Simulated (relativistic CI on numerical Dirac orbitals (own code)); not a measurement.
Energy levels of At39+

Calculated at this level of theory: Dirac-Coulomb-Breit CI, KLI orbitals optimised for each configuration, a model potential for QED, unscaled Slater integrals (own radial code, finite nucleus).

Configuration list (outside the closed core [Ar] 3d10): 4s2.4p6.4d10, 4s2.4p6.4d9.4f, 4s2.4p5.4d10.4f, 4s.4p6.4d10.4f, 4s2.4p6.4d9.5s, 4s2.4p6.4d9.5p, 4s2.4p6.4d9.5d, 4s2.4p5.4d10.5s, 4p6.4d10.4f2, 4p6.4d9.4f3, 4p5.4d10.4f3, 4p6.4d9.4f2.5s, 4p6.4d9.4f2.5p, 4p6.4d9.4f2.5d. Double excitations out of closed p, d and f shells are left out; levels of such configurations are missing from the list, as are those of other unlisted configurations, and high levels can miss mixing partners. These lack a partner that the ground configuration has and come out too high: 4s2.4p5.4d10.5s.

| No. | Configuration | Term | J | E (eV) | % | Landé g |
| --- | --- | --- | --- | --- | --- | --- |
| 1 | 4s2.4p6.4d10 | 1S | 0 | 0.000 | 100 |  |
| 2 | 4s2.4p6.4d9.4f | 3P° | 0 | 244.185 | 100 |  |
| 3 | 4s2.4p6.4d9.4f | 3P° | 1 | 247.716 | 79 | 1.287 |
| 4 | 4s2.4p6.4d9.4f | 3H° | 5 | 252.929 | 57 | 1.021 |
| 5 | 4s2.4p6.4d9.4f | 3D° | 2 | 253.473 | 52 | 1.159 |
| 6 | 4s2.4p6.4d9.4f | 3F° | 3 | 257.082 | 58 | 1.081 |
| 7 | 4s2.4p6.4d9.4f | 3G° | 4 | 257.985 | 48 | 1.022 |
| 8 | 4s2.4p6.4d9.4f | 3H° | 6 | 260.044 | 100 | 1.162 |
| 9 | 4s2.4p6.4d9.4f | 1D° | 2 | 261.377 | 51 | 1.064 |
| 10 | 4s2.4p6.4d9.4f | 3F° | 4 | 266.184 | 65 | 1.150 |
| 11 | 4s2.4p6.4d9.4f | 3G° | 5 | 268.384 | 80 | 1.155 |
| 12 | 4s2.4p6.4d9.4f | 3D° | 3 | 269.422 | 45 | 1.112 |
| 13 | 4s2.4p6.4d9.4f | 3D° | 1 | 273.897 | 76 | 0.717 |
| 14 | 4s2.4p6.4d9.4f | 3H° | 4 | 287.115 | 79 | 0.839 |
| 15 | 4s2.4p6.4d9.4f | 1D° | 2 | 289.345 | 47 | 0.932 |
| 16 | 4s2.4p6.4d9.4f | 3D° | 2 | 295.055 | 48 | 1.159 |
| 17 | 4s2.4p6.4d9.4f | 3G° | 3 | 295.895 | 71 | 0.822 |
| 18 | 4s2.4p6.4d9.4f | 1H° | 5 | 298.436 | 42 | 1.042 |
| 19 | 4s2.4p6.4d9.4f | 3F° | 3 | 302.157 | 35 | 1.131 |
| 20 | 4s2.4p6.4d9.4f | 3G° | 4 | 303.167 | 48 | 1.067 |
| 21 | 4s2.4p6.4d9.4f | 1P° | 1 | 337.197 | 95 | 0.982 |
| 22 | 4s2.4p5.4d10.4f | 3D | 1 | 513.422 | 100 | 0.495 |
| 23 | 4s2.4p5.4d10.4f | 3D | 2 | 518.756 | 69 | 1.007 |
| 24 | 4s2.4p5.4d10.4f | 3G | 4 | 519.255 | 56 | 1.033 |
| 25 | 4s2.4p5.4d10.4f | 3F | 3 | 523.010 | 54 | 1.010 |
| 26 | 4s2.4p5.4d10.4f | 3G | 5 | 526.021 | 100 | 1.195 |
| 27 | 4s2.4p5.4d10.4f | 1F | 3 | 530.004 | 48 | 1.123 |
| 28 | 4s2.4p5.4d10.4f | 3F | 4 | 534.109 | 69 | 1.171 |
| 29 | 4s2.4p5.4d10.4f | 1D | 2 | 537.041 | 63 | 0.932 |
| 30 | 4s2.4p6.4d9.5s | 3D | 3 | 588.688 | 100 | 1.329 |
| 31 | 4s2.4p6.4d9.5s | 1D | 2 | 590.024 | 57 | 1.066 |
| 32 | 4s2.4p6.4d9.5s | 3D | 1 | 624.213 | 100 | 0.492 |
| 33 | 4s2.4p6.4d9.5s | 3D | 2 | 625.104 | 57 | 1.089 |
| 34 | 4s2.4p6.4d9.5p | 3P° | 2 | 650.448 | 53 | 1.303 |
| 35 | 4s2.4p6.4d9.5p | 3F° | 3 | 651.554 | 46 | 1.102 |
| 36 | 4s2.4p6.4d9.5p | 3F° | 2 | 686.350 | 77 | 0.754 |
| 37 | 4s2.4p6.4d9.5p | 3D° | 1 | 688.430 | 49 | 0.854 |
| 38 | 4s2.4p5.4d10.4f | 3G | 3 | 694.372 | 71 | 0.824 |
| 39 | 4s2.4p5.4d10.4f | 3F | 2 | 702.021 | 44 | 0.880 |
| 40 | 4s2.4p5.4d10.4f | 3D | 3 | 704.223 | 51 | 1.189 |
| 41 | 4s2.4p5.4d10.4f | 3G | 4 | 706.142 | 40 | 1.081 |
| 42 | 4s2.4p6.4d9.5p | 3F° | 4 | 718.074 | 100 | 1.246 |
| 43 | 4s2.4p6.4d9.5p | 1D° | 2 | 719.175 | 50 | 1.195 |
| 44 | 4s2.4p6.4d9.5p | 1P° | 1 | 719.388 | 60 | 1.135 |
| 45 | 4s2.4p6.4d9.5p | 3D° | 3 | 721.545 | 72 | 1.237 |

Energies count from the lowest computed level; ° marks odd parity.

The mean weight of the leading LS term, summed over parents, in these 45 levels is 66 %, and that of the leading jj configuration (from the same eigenvectors) 95 %, so jj coupling describes them better and the LS labels are nominal.

At this charge energies of transitions that change n are usually good to better than 1 %, and those within a shell (Δn = 0) to a few per cent.

LS names give the leading component of a level, which can be under half, so a name can repeat, a term be missing and a line seem to break the LS rules.

The run behind this took 1.9 s of wall time on one thread of Intel Xeon Platinum 8375C (Ice Lake). The host was shared with other jobs.
